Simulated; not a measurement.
The numbers below are computed, except where a source is named.
The protactinium anion Pa- inside a hard spherical wall (all orbitals vanish at R), configuration held at [Rn] 5f2 6d2 7s2 and not refilled when levels cross. Code: a radial shooting solver on a logarithmic mesh with Libxc functionals. Model: scalar-relativistic Kohn-Sham, PBE, spin-unpolarised, spherical densities, finite nucleus; Fermi nuclear charge, rms radius 5.6995 fm. Eigenvalues in eV, with the zero of energy where the potential of the charges vanishes at infinity; a dash marks a level that is unbound or too diffuse for the functional's potential to be trusted. A positive occupied level is held by the wall or, in an anion where self-interaction has pushed it up, behind a barrier. The pressure on the wall is -dE/dV.

| R (bohr) | E (hartree) | kinetic (hartree) | e(6p) | e(7s) | e(7p, empty) | e(6d) | e(5f) | e(7d, empty) | pressure (GPa) |
|---|---|---|---|---|---|---|---|---|---|
| 20 | -27190.5891 | 31795.190 | -17.813 | -0.229 | 1.706 | 1.760 | 2.194 | 2.418 | 0.00239 |
| 15 | -27190.5861 | 31795.188 | -17.418 | 0.051 | 2.135 | 2.092 | 2.585 | 3.654 | 0.0104 |
| 12 | -27190.5803 | 31795.206 | -16.985 | 0.348 | 2.643 | 2.460 | 3.012 | 5.138 | 0.0587 |
| 10 | -27190.5669 | 31795.264 | -16.358 | 0.800 | 3.398 | 2.996 | 3.630 | 7.059 | 0.270 |
| 8 | -27190.5184 | 31795.466 | -14.977 | 1.933 | 5.223 | 4.217 | 5.004 | 11.048 | 1.65 |
| 7 | -27190.4511 | 31795.726 | -13.718 | 3.162 | 7.169 | 5.401 | 6.281 | 14.854 | 4.62 |
| 3.5 | -27187.1265 | 31808.293 | 3.580 | 37.908 | 55.997 | 27.741 | 25.655 | 84.823 | 874 |
| 3 | -27183.5503 | 31821.344 | 14.888 | 66.626 | 91.808 | 43.839 | 37.384 | 129.35 | 2780 |
| 2.5 | -27174.6427 | 31851.856 | 38.632 | 126.92 | 163.26 | 77.453 | 58.642 | 213.80 | 10500 |
| 1.5 | -27054.2132 | 32219.928 | 298.74 | 669.41 | 762.41 | 395.52 | 217.18 | 861.12 | 378000 |

Cost: 10 timed runs behind this took 0.36 to 0.56 s of wall time each (median 0.42 s), on one thread (processor not recorded).
